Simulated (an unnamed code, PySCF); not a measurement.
Molecule: C3H4Cl, net charge 0, doublet state. It need not be the lowest isomer of its formula. 
Coordinates optimised at B3LYP-D3(BJ)/def2-TZVP (unnamed code):
SMILES: ClC[C]=C
```xyz
8

C     -1.9715     0.0061    -0.6626
C     -0.7536    -0.0651    -1.1101
C      0.6418    -0.0785    -0.7570
Cl     0.8933     0.0583     1.0772
H     -2.8334    -0.0201    -1.3206
H     -2.1693     0.0961     0.4062
H      1.1843     0.7644    -1.1798
H      1.1319    -1.0076    -1.0404
```
Charge 0, spin multiplicity 2.

Total electronic energies in hartree. Correlated levels leave the core frozen unless marked. UHF or UKS for open shells. Spin-orbit coupling is left out. No relativistic terms. Basis-set limits of correlation are two-point, X^-3; Hartree-Fock from the larger set. The bracket is a focal-point correction in the basis named.

The UHF reference is spin-contaminated (<S^2> 0.17 over the pure value in the largest basis). 

```json
[
 {"level": "HF/def2-TZVPD", "program": "PySCF", "energy (Eh)": "-575.40485"},
 {"level": "BLYP/def2-TZVPD", "program": "unnamed code", "energy (Eh)": "-576.82822"},
 {"level": "revPBE/def2-TZVPD", "program": "unnamed code", "energy (Eh)": "-576.76917"},
 {"level": "r2SCAN-D4/def2-TZVPD", "program": "unnamed code + dftd4", "energy (Eh)": "-576.78308"},
 {"level": "B97M-V/def2-TZVPD", "program": "unnamed code", "energy (Eh)": "-576.76463"},
 {"level": "B3LYP-D3(BJ)/def2-TZVPD", "program": "unnamed code + dftd3", "energy (Eh)": "-576.91321"},
 {"level": "B3LYP-D4/def2-TZVPD", "program": "unnamed code + dftd4", "energy (Eh)": "-576.91186"},
 {"level": "PBE0/def2-TZVP", "program": "unnamed code", "energy (Eh)": "-576.58410"},
 {"level": "BHLYP-D3(BJ)/def2-TZVPD", "program": "unnamed code + dftd3", "energy (Eh)": "___"},
 {"level": "r2SCANh-D4/def2-TZVPD", "program": "unnamed code + dftd4", "energy (Eh)": "-576.77607"},
 {"level": "r2SCAN0-D4/def2-TZVPD", "program": "unnamed code + dftd4", "energy (Eh)": "-576.76654"},
 {"level": "HSE06-D3(BJ)/def2-TZVPD", "program": "unnamed code + dftd3", "energy (Eh)": "-576.57438"},
 {"level": "B2PLYP/def2-TZVPD", "program": "unnamed code", "energy (Eh)": "-576.63827"},
 {"level": "RPA@PBE/cc-pV(Q+d)Z", "program": "unnamed code", "energy (Eh)": "-576.56346"},
 {"level": "MP2/cc-pV(D+d)Z", "program": "unnamed code", "energy (Eh)": "-575.86706"},
 {"level": "MP2/aug-cc-pV(T+d)Z", "program": "unnamed code", "energy (Eh)": "-576.06432"},
 {"level": "RI-MP2/aug-cc-pV(Q+d)Z", "program": "unnamed code", "energy (Eh)": "-576.11586"},
 {"level": "SCS-MP2/STO-3G", "program": "unnamed code", "energy (Eh)": "-569.16557"},
 {"level": "CCSD/STO-3G", "program": "unnamed code", "energy (Eh)": "-569.21885"},
 {"level": "CCSD/6-31G", "program": "unnamed code", "energy (Eh)": "-575.59305"},
 {"level": "CCSD(T)/aug-cc-pV(D+d)Z", "program": "unnamed code", "energy (Eh)": "-575.98051"},
 {"level": "RI-MP2/CBS(cc-pV(T+d)Z,cc-pV(Q+d)Z)+[CCSD(T)-MP2]/cc-pV(D+d)Z", "program": "unnamed code", "energy (Eh)": "-576.2204"},
 {"level": "RI-MP2/CBS(aug-cc-pV(T+d)Z,aug-cc-pV(Q+d)Z)+[CCSD(T)-MP2]/aug-cc-pV(T+d)Z", "program": "unnamed code", "energy (Eh)": "-576.2312"}
]
```

Task: What belongs in the gaps?

Result: 
- BHLYP-D3(BJ)/def2-TZVPD, energy (Eh): -576.81504
